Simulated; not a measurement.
An input meant for (H2Al-mu-NHMe)3 (C3H18Al3N3) (charge 0, singlet).

```yaml
crystal:
  periodic: [false, false, false]
  atoms:
    - {symbol: Al, position_ang: [1.547772, 0.686025, 1.339012]}
    - {symbol: H, position_ang: [1.528402, -0.075808, 2.754569]}
    - {symbol: H, position_ang: [2.555157, 1.909456, 1.050647]}
    - {symbol: N, position_ang: [-0.287881, 1.316472, 0.974511]}
    - {symbol: C, position_ang: [-0.782246, 2.115334, 2.130466]}
    - {symbol: Al, position_ang: [-1.585340, -0.096583, 0.529316]}
    - {symbol: H, position_ang: [-3.032882, 0.589019, 0.362328]}
    - {symbol: H, position_ang: [-1.346139, -1.319701, 1.548954]}
    - {symbol: N, position_ang: [-0.992760, -0.734027, -1.249857]}
    - {symbol: C, position_ang: [-1.903826, -0.349245, -2.364042]}
    - {symbol: Al, position_ang: [0.848159, -0.213325, -1.729476]}
    - {symbol: H, position_ang: [1.349823, -1.177471, -2.918041]}
    - {symbol: H, position_ang: [0.823291, 1.390135, -1.892767]}
    - {symbol: N, position_ang: [1.869698, -0.636558, -0.101938]}
    - {symbol: C, position_ang: [1.762736, -2.062379, 0.310937]}
    - {symbol: H, position_ang: [-0.209434, 1.945755, 0.156979]}
    - {symbol: H, position_ang: [-0.081500, 2.936195, 2.395265]}
    - {symbol: H, position_ang: [-0.872713, 1.455612, 3.017822]}
    - {symbol: H, position_ang: [-1.779960, 2.557945, 1.927295]}
    - {symbol: H, position_ang: [-1.001956, -1.764674, -1.184027]}
    - {symbol: H, position_ang: [-1.925269, 0.754810, -2.456104]}
    - {symbol: H, position_ang: [-2.944290, -0.687573, -2.183149]}
    - {symbol: H, position_ang: [-1.559959, -0.764691, -3.335832]}
    - {symbol: H, position_ang: [2.851138, -0.462578, -0.377250]}
    - {symbol: H, position_ang: [0.755400, -2.247254, 0.735866]}
    - {symbol: H, position_ang: [1.920131, -2.751860, -0.546936]}
    - {symbol: H, position_ang: [2.494430, -2.313030, 1.105464]}
basis:
  gaussian: {orbitals: STO-3G}
hamiltonian: {xc: {name: HF}}
correlation: {method: mp2, frozen_orbitals: {Al: 0}}
scf: {omitted_lower_state_checks: [starts]}
output: {forces: true}
```

```sh
$ dft run in.yaml --threads 4 --pin off --events-out ev --progress --plain --max-ram 6963MiB
```

Shortened log:

```
Functional definition: HF
Error: "frozen_orbitals" has no count for H
```

In this input frozen orbitals are typed for one element alone, and the program wants a count for each (the count typed has to fit that element's core, too). The input was rejected before any iteration.

The calculation behind this (27 atoms in its input) lasted 0.05 s of wall time on 4 threads of Arm Neoverse V2. The host was shared, so the time is rough. The program was a development build.
